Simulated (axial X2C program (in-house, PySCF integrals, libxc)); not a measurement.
## CnH with a deliberately poor setting

Computed with an in-house all-electron X2C program for linear molecules (integrals from PySCF).

The run was started with this input:
```json
{"zs": [112, 1], "q": 0, "bas": ["dyall-v2z", "dyall-v2z"], "levels": ["PBE0", "HF", "PBE50", "M06"], "cc": false, "r0": 1.54, "npts": 10, "nst": 2, "ntry": 6, "opt": {"ecut": 0.5}}
```
```bash
python so2c.py task.json out
```

Keys: zs atomic numbers; q charge; bas basis sets; levels methods; cc coupled cluster on or off; r0 starting distance in Å; npts points on the curve; nst determinants followed; ntry starts of the search; ecut virtual cutoff in hartree. HF also brings MP2.

One numerical setting was spoiled on purpose. Which, and what came out?

Virtual space cut too low. States: spin-free M_S = 1/2, Λ = 0; 2c Ω = 1/2. The apparent results, which are not to be taken for properties of CnH:

```
Hamiltonian  level  points converged  Re (Å)  ωe (cm⁻¹)  De (eV)  curve-fit residual (μEh)
  spin-free   PBE0          10 of 10   1.821       1118     0.19                     0.025
  spin-free     HF          10 of 10     n/a        n/a      n/a                       n/a
  spin-free    MP2          10 of 10     n/a        n/a      n/a                       n/a
  spin-free  PBE50          10 of 10   1.795       1181     0.17                     0.031
  spin-free    M06          10 of 10   1.884        906     0.05                     0.063
         2c   PBE0          10 of 10   1.660       1793     0.69                     0.077
         2c     HF          10 of 10   1.631       1920     0.32                      0.33
         2c    MP2          10 of 10   1.647       1868     0.36                      0.37
         2c  PBE50          10 of 10   1.634       1934     0.75                      0.13
         2c    M06          10 of 10   1.686       1643     0.50                     0.092
```

Timing: 11 timed runs behind this (inputs of 2 atoms) took 3.3 to 24 s of wall time each (median 6.1 s), on one thread of Intel Xeon at 2.3 GHz. The hosts were shared with other jobs.
